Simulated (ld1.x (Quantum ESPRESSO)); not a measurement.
**Varying the PAW potential for uranium (U)**

Base potential:

```json
{
 "Element": "U (Z = 92)",
 "Generator": "ld1.x (Quantum ESPRESSO) 7.5",
 "Type": "PAW",
 "Functional": "PBE",
 "Relativity": "scalar-relativistic",
 "Frozen core": "[Xe] 4f14 5d10",
 "Valence charge": "14",
 "Reference configuration": "5f3 6s2 6p6 6d0 7s0 7p0 (charge +3)",
 "Partial waves": "6s (bound): rcut 1.85, rcutus 2.15 bohr; 7s (bound, empty): rcut 1.85, rcutus 2.15 bohr; 6p (bound): rcut 2.60, rcutus 3.30 bohr; 7p (bound, empty): rcut 2.60, rcutus 3.30 bohr; 6d (bound, empty): rcut 2.85, rcutus 3.35 bohr; 6d channel at -1.15 Ry: rcut 2.85, rcutus 3.35 bohr; 5f (bound): rcut 1.30, rcutus 1.75 bohr; 5f channel at 0.6 Ry: rcut 1.30, rcutus 1.75 bohr",
 "Local potential": "all-electron potential smoothed inside 1.35 bohr (lloc = -2)",
 "Core correction": "Bessel-smoothed model core, default radius (core density twice the valence density)",
 "Augmentation charge": "BESSEL, radius 1.15 bohr"
}
```

All-electron outer shells of the reference configuration (PBE, scalar-relativistic, ld1.x):

```tsv
shell	level (eV)	outermost node (bohr)	outermost maximum (bohr)
5p	-229.84	0.41	0.71
5d	-121.62	0.43	0.80
6s	-70.48	0.78	1.35
6p	-45.51	0.89	1.61
5f	-25.72	0.44	1.05
6d	-22.26	1.07	2.21
7s	-21.84	1.72	3.05
7p	-15.94	2.10	3.77
```

Cutoffs, loose and tight: the cutoffs (Ry, on a coarse ladder) from which the occupation-weighted sum of valence levels, in a spherical-Bessel basis at the reference potential, stays within 10 and 1 mRy of its value at 400 Ry. They do not see the model core or the augmentation charge, which bear on the density cutoff. Test errors are all-electron minus pseudo excitation energies from the reference, over the configurations 5f3 6s2 6p6 6d1 7s2 7p0; 5f3 6s2 6p6 6d1 7s1 7p0; 5f3 6s2 6p6 6d1 7s0 7p0; 5f3 6s2 6p6 6d1 7s0 7p1; 5f4 6s2 6p6 6d1 7s0 7p0; 5f4 6s2 6p6 6d0 7s2 7p0; 5f3 6s2 6p6 6d1.5 7s1.5 7p0. A dash means not determined; rows that change the core or the reference have their own tests. The largest error is taken over the tests solved by every variant that gives reliable tests at all: 5f3 6s2 6p6 6d1 7s0 7p0; 5f3 6s2 6p6 6d1 7s1 7p0; 5f3 6s2 6p6 6d1 7s2 7p0.

A true bound ghost makes a file unfit for plane-wave use even where its test errors are small: the radial tests pick states by their node count and pass the ghost by.

```csv
change,outcome,"cutoff, loose","cutoff, tight",bound ghosts,largest test error (meV)
base,generated,45 Ry,70 Ry,none,+82
local potential all-electron potential smoothed inside 1.56 bohr (lloc = -2),generated,45 Ry,70 Ry,none,+73
local potential all-electron potential smoothed inside 2.02 bohr (lloc = -2),generated,45 Ry,70 Ry,none,+77
local potential all-electron potential smoothed inside 2.20 bohr (lloc = -2),generated,45 Ry,70 Ry,none,+77
local potential all-electron potential smoothed inside 2.64 bohr (lloc = -2),generated,45 Ry,70 Ry,none,+57
local potential all-electron potential smoothed inside 2.92 bohr (lloc = -2),generated,45 Ry,70 Ry,none,+55
local potential all-electron potential smoothed inside 3.32 bohr (lloc = -2),generated,45 Ry,70 Ry,none,+57
local potential all-electron potential smoothed inside 3.50 bohr (lloc = -2),generated,45 Ry,70 Ry,none,+56
local potential all-electron potential smoothed inside 3.78 bohr (lloc = -2),generated,45 Ry,70 Ry,none,+53
```

Task: What comes out with this change to the base: local potential all-electron potential smoothed inside 1.30 bohr (lloc = -2)?

Result: outcome: generated; cutoff, loose: 45 Ry; cutoff, tight: 70 Ry; bound ghosts: s; largest test error (meV): test run stopped at test 1 of 7 (negative rho).

Reading the sweep of the rcloc (base included, trends over the rows without a ghost): The loose cutoff stays near 45 Ry. The median size of the test errors (rows with all tests solved) stays near 39.0 meV. Bound ghosts are found at 1.3 bohr.

Timing: 10 timed runs behind this needed 1.4 to 2.9 s of wall time each (median 2.2 s), on one thread (processor not recorded).
